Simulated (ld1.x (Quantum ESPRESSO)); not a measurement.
# Transferability test, TM potential for arsenic

- Element: arsenic
- Generator: ld1.x (Quantum ESPRESSO) 7.5
- Type: norm-conserving Troullier–Martins (Kleinman–Bylander form)
- Functional: PBEsol
- Relativity: scalar-relativistic
- Frozen core: [Ar] 3d10
- Valence charge: 5
- Reference configuration: 4s2 4p3
- Partial waves: 4s (bound): rc 1.30 bohr; 4p (bound): rc 1.40 bohr; 4d channel at 0.25 Ry: rc 1.10 bohr
- Local potential: all-electron potential smoothed inside 0.85 bohr (lloc = -2)
- Core correction: none

Energies are relative to the spin-unpolarised reference configuration 4s2 4p3; without spin polarisation the order of configurations can differ from experiment.

```tsv
valence configuration	charge	ΔE all-electron (eV)	error AE − PS (meV)
4s2 4p2	+1	9.158	-2.6
4s2 4p1	+2	27.099	-22
4s2 4p0	+3	54.822	-94
4s0 4p5	0	19.073	+42
4s1 4p3	+1	19.273	+18
4s2 4p2.5	+0.5	3.558	-0.6
4s1 4p4	0	9.425	+8.8
```

ld1.x printed “convergence not achieved” for 6 of the counted tests; their residual had stalled under 1e-8, short of the target of 1e-14.

Note: ghost state, extra bound levels that the all-electron valence spectrum of the same l lacks: s at -54.4 eV. A true bound ghost makes a file unfit for plane-wave use.

Run time: the calculation behind this took 3.8 s on one thread (processor not recorded).
